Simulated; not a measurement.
The gradient vanishes at this geometry of B(O)H.

```xyz
3

B      0.0000     0.0000    -0.0202
O      0.0000     0.0000     1.2162
H      0.0000     0.0000    -1.1960
```
Charge 0, spin multiplicity 1.

A frequency calculation with frozen-core full CI/6-31G, restricted follows. What does it show?

Minimum. Modes (cm⁻¹): 716, 716, 1714, 2883. Full CI is exact only within this basis and frozen core, and gives the lowest state of the symmetry of its starting determinant.
